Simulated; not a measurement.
Results of a calculation; reference values are marked as such.
Md2+, 99 electrons, occupied as [Rn] 5f11.5 7s1.5 (fractional occupations, a model configuration). Level of theory: scalar-relativistic Kohn-Sham, PBEsol, spin-polarised, spherical densities, finite nucleus; open shells are filled with parallel spins first (spin-orbit coupling, left out, can overturn this in heavy ions); Fermi nuclear charge, rms radius 5.89 fm (estimated from 0.836 A^(1/3) + 0.57 fm) (a radial shooting solver on a logarithmic mesh with Libxc functionals).

Unscreened Slater integrals over Kohn-Sham orbitals (eV). They are taken over the spin-up orbitals.

integral,value
"F0(7s,7s)",8.2262
"F0(7s,5f)",10.370
"G3(7s,5f)",0.57691
"F0(7s,6p)",9.9287
"G1(7s,6p)",1.1428
"F0(5f,5f)",24.334
"F2(5f,5f)",12.108
"F4(5f,5f)",7.9257
"F6(5f,5f)",5.8285
"F0(5f,6p)",18.541
"F2(5f,6p)",7.9303
"G2(5f,6p)",4.8527
"G4(5f,6p)",3.6327
"F0(6p,6p)",16.160
"F2(6p,6p)",8.8391

Derived for the open shells (J is the average intra-shell exchange parameter used in DFT+U). 5f: F4/F2 = 0.655, F6/F2 = 0.481, J = (286 F2 + 195 F4 + 250 F6)/6435 = 1.005 eV.

Timing: the calculation behind this took 0.39 s on one thread (processor not recorded).
